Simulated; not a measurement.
Coupled-cluster diagnostics for the cluster GeC₆⁺ (the lowest doublet isomer of a short search).

Geometry of the doublet (PBE0-D4/def2-SVP):

```xyz
7

Ge   -0.9275   -2.4147   -0.3466
C     1.0290   -0.0642    1.0486
C    -0.7377   -0.4797   -0.6242
C     0.8246    1.1564    0.5477
C     0.1508    1.8887   -0.3063
C     0.1791   -0.9280    0.4046
C    -0.5182    0.8413   -0.7239
```

Correlated methods freeze 15 core orbitals; core or outer-core shells of Ge are correlated, in sets that lack core-valence functions. The structure comes from a short search, and lower isomers may exist.

Question: Estimate the CCSD(T) correlation energy, the shares of MP2 and (T), T1 and the reference's ⟨S²⟩ for: charge 1, doublet, own geometry in def2-SVP; and the rough time on 4 threads of Arm Neoverse V1 on a shared host.

Answer: 
```tsv
state	basis	correlation (eV)	MP2 share (%)	(T) share (%)	T1	⟨S²⟩ (pure)	wall time	remarks
charge 1, doublet, own geometry	def2-SVP	-26.250	87.8	6.0	0.060	1.75 (0.75)	46 s	large T1, spin-contaminated
```
Customary marks for T1 are 0.02 (closed shells), 0.045 (open shells) and about 0.05 (3d metals). T1 exceeds 0.02 in 1 of 1 rows and 0.045 in 1; the higher it lies, the less the single-reference result can be trusted.
